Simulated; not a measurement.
The radon ion Rn3+, configuration [Xe] 4f14 5d8 6s2 6p3 7p2 (not the ground configuration). All-electron calculation, scalar-relativistic Kohn-Sham, PBE, spin-unpolarised, spherical densities, finite nucleus; Fermi nuclear charge, rms radius 5.6915 fm. Program: a radial shooting solver on a logarithmic mesh with Libxc functionals.

Unscreened Slater integrals over Kohn-Sham orbitals (hartree). Empty in this configuration: 6d.

integral      value
F0(7p,7p)   0.21929
F2(7p,7p)   0.12266
F0(7p,6p)   0.26696
F2(7p,6p)  0.085426
G0(7p,6p)  0.015536
G2(7p,6p)  0.022523
F0(7p,6s)   0.27323
G1(7p,6s)  0.028207
F0(7p,5d)   0.28584
F2(7p,5d)  0.048281
G1(7p,5d)  0.010991
G3(7p,5d)  0.011390
F0(7p,6d)   0.25235
F2(7p,6d)   0.10860
G1(7p,6d)  0.053772
G3(7p,6d)  0.045166
F0(6p,6p)   0.45669
F2(6p,6p)   0.25179
F0(6p,6s)   0.49107
G1(6p,6s)   0.31400
F0(6p,5d)   0.55018
F2(6p,5d)   0.19442
G1(6p,5d)  0.063952
G3(6p,5d)  0.060128
F0(6p,6d)   0.37864
F2(6p,6d)   0.18733
G1(6p,6d)   0.20213
G3(6p,6d)   0.12920
F0(6s,6s)   0.53931
F0(6s,5d)   0.62965
G2(6s,5d)   0.11897
F0(6s,6d)   0.39438
G2(6s,6d)   0.10587
F0(5d,5d)   0.86950
F2(5d,5d)   0.46226
F4(5d,5d)   0.31369
F0(5d,6d)   0.42309
F2(5d,6d)   0.10900
F4(5d,6d)  0.050092
G0(5d,6d)  0.022116
G2(5d,6d)  0.029376
G4(5d,6d)  0.025192
F0(6d,6d)   0.33528
F2(6d,6d)   0.18158
F4(6d,6d)   0.12358

Derived for the open shells (J is the average intra-shell exchange parameter used in DFT+U). 5d: Racah B = F2/49 - 5 F4/441 = 0.005877 hartree, C = 35 F4/441 = 0.02490 hartree, C/B = 4.24, F4/F2 = 0.679, J = (F2 + F4)/14 = 0.05542 hartree. 6p: J = F2/5 = 0.05036 hartree. 7p: J = F2/5 = 0.02453 hartree.

Cost: the run behind this took 0.17 s (wall time) on one thread (processor not recorded).
